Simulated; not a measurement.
Am IV, configuration [Rn] 5f5 7s1 (not the ground configuration). All-electron calculation, Dirac Kohn-Sham, BLYP, spin-unpolarised, spherical densities, point nucleus; open shells fill j = l - 1/2 first. Program: a radial shooting solver on a logarithmic mesh with Libxc functionals.

Unscreened Slater integrals over Kohn-Sham orbitals (cm^-1). Large and small components are both included. Empty in this configuration: 5f7/2.

integral          value
F0(7s1/2,7s1/2)   64592
F0(7s1/2,5f5/2)   80636
G3(7s1/2,5f5/2)  5506.1
F0(7s1/2,6p3/2)   76769
G1(7s1/2,6p3/2)   10320
F0(7s1/2,6p1/2)   78371
G1(7s1/2,6p1/2)  6363.5
F0(7s1/2,5f7/2)   80429
G3(7s1/2,5f7/2)  5735.3
F0(5f5/2,5f5/2)  167750
F2(5f5/2,5f5/2)   83723
F4(5f5/2,5f5/2)   54705
F0(5f5/2,6p3/2)  131130
F2(5f5/2,6p3/2)   57374
G2(5f5/2,6p3/2)   35962
G4(5f5/2,6p3/2)   26966
F0(5f5/2,6p1/2)  144240
G2(5f5/2,6p1/2)   49403
F0(5f5/2,5f7/2)  165830
F2(5f5/2,5f7/2)   82695
F4(5f5/2,5f7/2)   53999
G2(5f5/2,5f7/2)   82590
G4(5f5/2,5f7/2)   53943
G6(5f5/2,5f7/2)   39594
F0(6p3/2,6p3/2)  115390
F2(6p3/2,6p3/2)   63370
F0(6p3/2,6p1/2)  122520
G2(6p3/2,6p1/2)   62892
F0(6p3/2,5f7/2)  130320
F2(6p3/2,5f7/2)   57829
G2(6p3/2,5f7/2)   37309
G4(6p3/2,5f7/2)   27809
F0(6p1/2,6p1/2)  131910
F0(6p1/2,5f7/2)  143140
G4(6p1/2,5f7/2)   36738
F0(5f7/2,5f7/2)  163980
F2(5f7/2,5f7/2)   81751
F4(5f7/2,5f7/2)   53364
F6(5f7/2,5f7/2)   39158

Run time: the calculation behind this took 0.29 s on one thread (processor not recorded).
